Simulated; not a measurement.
The rhenium ion Re2+, configuration [Xe] 4f14 5d(up 5, down 0).

Calculated with a radial shooting solver on a logarithmic mesh with Libxc functionals: scalar-relativistic Kohn-Sham, PBE, spin-polarised, spherical densities, finite nucleus; Fermi nuclear charge, rms radius 5.3698 fm.

Energy parts (eV):
total: -454121.48
kinetic: 501641.97
electron-nucleus: -1122781.67
Hartree: 176001.21
exchange-correlation: -8982.99

Orbitals (lengths in bohr, moments of r in powers of bohr; <r^-3> diverges for s and p1/2; r(max) is where P^2 peaks; r(90%) holds 90 % of the orbital's charge):
orbital  occ.  eigenvalue (eV)  r(90%)  <r^-3>      <r^2>   r(max)
1s up       1        -71652.77  0.0329       -  0.0004480  0.01124
1s down     1        -71652.78  0.0329       -  0.0004480  0.01124
2s up       1        -12437.49   0.118       -   0.006877  0.06453
2s down     1        -12437.24   0.118       -   0.006877  0.06453
2p up       3        -10858.80   0.111   20800   0.005708  0.05303
2p down     3        -10858.60   0.111   20800   0.005708  0.05303
3s up       1        -2891.995   0.289       -    0.04457   0.1820
3s down     1        -2891.923   0.289       -    0.04457   0.1820
3p up       3        -2426.266   0.296    4663    0.04540   0.1803
3p down     3        -2426.183   0.296    4663    0.04539   0.1803
3d up       5        -1897.573   0.278   595.4    0.03764   0.1469
3d down     5        -1897.406   0.278   595.3    0.03764   0.1469
4s up       1        -616.4226   0.632       -     0.2191   0.4126
4s down     1        -616.1976   0.632       -     0.2191   0.4126
4p up       3        -463.5987   0.681    1091     0.2497   0.4330
4p down     3        -463.3921   0.680    1090     0.2497   0.4331
4d up       5        -271.6606   0.749   119.7     0.2896   0.4432
4d down     5        -271.4165   0.748   119.7     0.2893   0.4433
4f up       7         -58.7475   0.961   20.89     0.4236   0.4169
4f down     7         -58.2559   0.949   21.05     0.4146   0.4168
5s up       1        -102.4770    1.49       -      1.216   0.9402
5s down     1        -100.2382    1.48       -      1.194   0.9350
5p up       3         -64.6368    1.77   160.1      1.663    1.065
5p down     3         -61.6744    1.75   166.1      1.631    1.056
5d up       5         -22.6847    2.71   8.835      3.649    1.413
5d down     0         -19.0514    2.78   8.941      3.766    1.395

The highest occupied level is 5d up at -22.685 eV. Spin moment in Bohr magnetons: 5. The density falls to 0.001 e/bohr^3 at r = 3.67 bohr. The electron density at the nucleus is 1.649e+06 e/bohr^3 (large components only).

Run on one thread of a shared host, so times are rough (Arm Neoverse N1): 0.37 s of CPU time, 0.37 s wall, 16 iterations on 2254 mesh points.
